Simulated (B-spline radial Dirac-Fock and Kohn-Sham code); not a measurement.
Core and valence levels of Sg¹³⁺

System: the Sg¹³⁺ ion, [Rn] 5f7 (tabulated as the ground configuration, which this calculation does not bear out); nuclear rms radius 5.9666 fm (A = 269).

These are calculated numbers from a radial atomic solver; the model is Dirac-Fock energy differences between relaxed states, corrected for Breit and QED terms. The model has no electron correlation. Energies are counted from the vacuum level.

All terms are in eV, carry their sign (relaxation lowers the binding energy) and add up to the binding energy; ⟨r⟩ is the mean radius of the orbital in the initial state.

```tsv
subshell	−ε (Koopmans)	relaxation	Gaunt	retardation	QED	binding energy	⟨r⟩ (bohr)
1s	166356.9	-115.40	-886.08	86.27	-429.28	165012.4	0.011
2s	33352.2	-66.15	-117.80	9.82	-78.48	33099.6	0.045
2p1/2	32332.2	-73.46	-195.25	15.61	-12.77	32066.3	0.035
2p3/2	24356.4	-63.45	-112.04	29.10	-11.45	24198.6	0.048
3s	9089.4	-35.91	-25.08	2.27	-18.09	9012.6	0.118
3p1/2	8615.4	-38.00	-40.54	2.50	-3.46	8535.9	0.109
3p3/2	6696.3	-32.62	-22.66	6.20	-3.29	6643.9	0.131
3d3/2	5971.0	-36.93	-17.55	1.82	1.11	5919.5	0.112
3d5/2	5623.5	-35.32	-12.47	1.98	0.32	5578.0	0.118
4s	2752.6	-15.57	-6.35	0.58	-5.04	2726.2	0.253
4p1/2	2527.0	-15.96	-10.30	0.59	-0.83	2500.5	0.249
4p3/2	1986.1	-13.26	-5.15	1.59	-0.83	1968.5	0.288
4d3/2	1635.4	-13.86	-3.28	0.28	0.36	1618.9	0.281
4d5/2	1542.6	-13.14	-2.00	0.34	0.16	1528.0	0.292
4f5/2	1081.7	-14.62	-0.34	-0.12	0.39	1067.0	0.273
4f7/2	1055.4	-14.23	0.26	-0.11	0.29	1041.6	0.278
5s	881.4	-5.17	-1.63	0.14	-1.41	873.3	0.506
5p1/2	781.4	-5.01	-2.60	0.12	-0.18	773.7	0.517
5p3/2	631.4	-3.81	-1.18	0.41	-0.19	626.6	0.592
5d3/2	480.8	-3.44	-0.57	0.04	0.12	476.9	0.630
5d5/2	457.7	-3.15	-0.26	0.06	0.07	454.4	0.653
5f	282.7	-2.32	0.21	-0.04	0.09	280.7	0.757
6s	329.0	-0.83	-0.44	0.03	-0.39	327.4	0.991
6p1/2	287.9	-0.80	-0.67	0.02	-0.05	286.4	1.039
6p3/2	247.2	-0.51	-0.30	0.11	-0.04	246.5	1.181
```

For the deepest level, K (1s), the Breit terms make up -0.485 % of the binding energy, QED -0.260 % and orbital relaxation -0.070 %.

Spin-orbit splittings: 2p 7867.7 eV, 3p 1892.0 eV, 3d 341.5 eV, 4p 532.0 eV, 4d 90.85 eV, 4f 25.37 eV, 5p 147.1 eV, 5d 22.54 eV.

Going to the tabulated ground configuration of the next ion removes an electron from O6,7 (5f), computed at 280.7 eV. NIST lists 285 ± 3 eV as the ionisation energy of this species (theoretical), +4.33 eV from the computed value. Where a p, d or f shell is open in either ion the computed value averages over both j values and all terms, while the table refers to the lowest levels; that difference holds spin-orbit splitting (largest in heavy or highly charged ions), term energies where several electrons share open shells, and correlation, and it can reach 10 % or more.
